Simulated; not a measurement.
An input meant for `CCC(C)(CC(C)(CC(C)(C)C(=O)OCc1ccccc1)C(=O)OC(C)(C)C)C(=O)OCC1CO1` (charge 0, singlet; atoms displaced at random, 0.08 Å in each coordinate).

```yaml
crystal:
  periodic: [false, false, false]
  atoms:
    - {symbol: C, position_ang: [-2.953750, 3.058107, 3.359563]}
    - {symbol: C, position_ang: [-2.051638, 1.949944, 2.918878]}
    - {symbol: C, position_ang: [-2.252052, 1.525956, 1.362226]}
    - {symbol: C, position_ang: [-3.585705, 0.448898, 1.465327]}
    - {symbol: C, position_ang: [-1.075405, 0.886030, 0.659508]}
    - {symbol: C, position_ang: [-0.420973, -0.418101, 1.215892]}
    - {symbol: C, position_ang: [-0.423171, -0.675593, 2.862981]}
    - {symbol: C, position_ang: [1.054463, -0.656566, 0.815673]}
    - {symbol: C, position_ang: [1.556995, -0.414885, -0.814592]}
    - {symbol: C, position_ang: [0.702676, -1.190730, -1.900706]}
    - {symbol: C, position_ang: [1.661811, 1.145251, -1.309152]}
    - {symbol: C, position_ang: [3.050021, -0.922275, -0.837163]}
    - {symbol: O, position_ang: [3.410206, -1.779627, -1.546762]}
    - {symbol: O, position_ang: [3.792259, -0.005616, -0.007659]}
    - {symbol: C, position_ang: [5.253981, -0.435472, 0.177275]}
    - {symbol: C, position_ang: [5.995059, 0.328206, -1.080519]}
    - {symbol: C, position_ang: [6.084656, -0.295211, -2.298078]}
    - {symbol: C, position_ang: [6.836177, 0.411685, -3.289584]}
    - {symbol: C, position_ang: [7.352225, 1.762677, -2.886571]}
    - {symbol: C, position_ang: [7.205206, 2.216060, -1.835099]}
    - {symbol: C, position_ang: [6.566772, 1.509807, -0.765360]}
    - {symbol: C, position_ang: [-1.028623, -1.374773, 0.478182]}
    - {symbol: O, position_ang: [-1.994567, -1.388158, -0.457642]}
    - {symbol: O, position_ang: [-0.936458, -2.834098, 1.077298]}
    - {symbol: C, position_ang: [-1.485907, -4.220694, 0.620133]}
    - {symbol: C, position_ang: [-1.234569, -4.599239, -0.789370]}
    - {symbol: C, position_ang: [-0.951153, -5.213040, 1.541498]}
    - {symbol: C, position_ang: [-3.042411, -3.954614, 0.913926]}
    - {symbol: C, position_ang: [-2.576234, 2.645130, 0.539500]}
    - {symbol: O, position_ang: [-1.863574, 3.589516, 0.320779]}
    - {symbol: O, position_ang: [-3.735946, 2.581713, -0.137036]}
    - {symbol: C, position_ang: [-3.895870, 3.687279, -1.141820]}
    - {symbol: C, position_ang: [-5.340224, 3.218953, -1.827848]}
    - {symbol: C, position_ang: [-5.190220, 2.533915, -3.135856]}
    - {symbol: O, position_ang: [-5.535149, 3.887372, -2.987040]}
    - {symbol: H, position_ang: [-2.934682, 3.447159, 4.343285]}
    - {symbol: H, position_ang: [-4.007280, 2.355387, 3.499176]}
    - {symbol: H, position_ang: [-3.334590, 3.878007, 2.784379]}
    - {symbol: H, position_ang: [-1.646996, 1.242926, 3.678309]}
    - {symbol: H, position_ang: [-1.028263, 2.668196, 2.752338]}
    - {symbol: H, position_ang: [-3.663093, 0.047587, 0.466982]}
    - {symbol: H, position_ang: [-3.223015, -0.514332, 2.167002]}
    - {symbol: H, position_ang: [-4.253063, 1.103926, 1.997334]}
    - {symbol: H, position_ang: [-1.129832, 0.829370, -0.190779]}
    - {symbol: H, position_ang: [-0.138718, 1.578594, 1.004310]}
    - {symbol: H, position_ang: [0.210905, 0.066919, 3.273400]}
    - {symbol: H, position_ang: [-1.210874, -0.856468, 3.187574]}
    - {symbol: H, position_ang: [0.264354, -1.637448, 2.814460]}
    - {symbol: H, position_ang: [1.931460, 0.018944, 1.347450]}
    - {symbol: H, position_ang: [1.400698, -1.655690, 0.867360]}
    - {symbol: H, position_ang: [1.208558, -0.983798, -2.759392]}
    - {symbol: H, position_ang: [-0.038952, -0.771856, -2.018726]}
    - {symbol: H, position_ang: [0.767652, -2.237480, -1.632552]}
    - {symbol: H, position_ang: [2.308994, 1.297585, -1.965323]}
    - {symbol: H, position_ang: [2.011011, 1.822980, -0.386079]}
    - {symbol: H, position_ang: [0.536179, 1.512916, -1.312485]}
    - {symbol: H, position_ang: [5.552539, -0.050381, 1.074949]}
    - {symbol: H, position_ang: [5.369265, -1.552057, -0.048320]}
    - {symbol: H, position_ang: [5.840087, -1.333722, -2.420573]}
    - {symbol: H, position_ang: [6.832274, -0.037590, -4.386998]}
    - {symbol: H, position_ang: [8.016603, 2.319910, -3.734255]}
    - {symbol: H, position_ang: [7.725591, 3.239564, -1.613245]}
    - {symbol: H, position_ang: [6.534595, 2.126396, 0.303827]}
    - {symbol: H, position_ang: [-1.611621, -5.203838, -1.134437]}
    - {symbol: H, position_ang: [-1.592908, -3.523111, -1.419165]}
    - {symbol: H, position_ang: [0.004740, -4.426236, -0.981466]}
    - {symbol: H, position_ang: [-1.152081, -4.861361, 2.705923]}
    - {symbol: H, position_ang: [-1.316514, -6.079133, 1.470253]}
    - {symbol: H, position_ang: [0.347342, -5.220323, 1.455922]}
    - {symbol: H, position_ang: [-3.633524, -3.255043, 0.266066]}
    - {symbol: H, position_ang: [-3.295330, -3.642309, 1.866788]}
    - {symbol: H, position_ang: [-3.606976, -4.922666, 0.592599]}
    - {symbol: H, position_ang: [-4.099171, 4.522365, -0.632019]}
    - {symbol: H, position_ang: [-3.134205, 3.744908, -1.863098]}
    - {symbol: H, position_ang: [-6.113125, 3.049099, -1.206487]}
    - {symbol: H, position_ang: [-4.286549, 2.215309, -3.384154]}
    - {symbol: H, position_ang: [-6.142517, 1.962128, -3.335315]}
basis:
  gaussian: {orbitals: def2-SVP, fitting: {mean_field: def2-universal-jkfit}}
magnetization: {spin_polarized: true, initial_magnetization: 8}
hamiltonian: {xc: {name: wB97M-V}}
scf: {lower_state_search: light}
```

```sh
$ dft run in.yaml --threads 2 --pin off --events-out ev --progress --plain --max-ram 22528MiB --backend cuda --devices 0, --max-vram 18GiB
```

It prints (some lines left out):

```
Functional definition: wB97M-V
3395 factors; integrals over basis functions are off by at most 3.2e-1 eV
3395 factors; integrals over basis functions are off by at most 3.5e-7 eV
mean field evaluation 1: about -43921.6451 eV, gradient 8.0e1 eV
mean field evaluation 2: about -43897.0624 eV, gradient 1.1e2 eV
mean field evaluation 4: about -43954.0472 eV, gradient 1.1e1 eV
mean field evaluation 8: about -43956.0494 eV, gradient 5.2e0 eV
mean field evaluation 16: about -43957.4028 eV, gradient 2.9e-1 eV
mean field evaluation 32: about -43957.4140 eV, gradient 7.5e-3 eV
mean field evaluation 64: about -43957.3270 eV, gradient 1.7e0 eV
mean field -43957.41398287 eV, -1615.4051684651 hartree, gradient 2.9e-5 eV, S^2 20.026330; 6 other end points of the search recorded, 0 dependent functions left out
reference -43957.41410372 eV, -1615.4051729065 hartree; 137, 129 occupied and 563, 571 virtual orbitals, 3395 factors
Total energy: -43957.41410372 eV, -1615.4051729065 hartree
```

Something in this input is off. What?

The spin is set far too high (8 unpaired electrons typed, 0 in the singlet as meant). The run converged. The result belongs to that input, not to the species as meant.

Cost: the run behind this (77 atoms in its input) took 46 s (wall time) on one NVIDIA H100 GPU, with 2 threads of AMD EPYC 7R13. The host and GPU were shared with other jobs. The program was a development build.
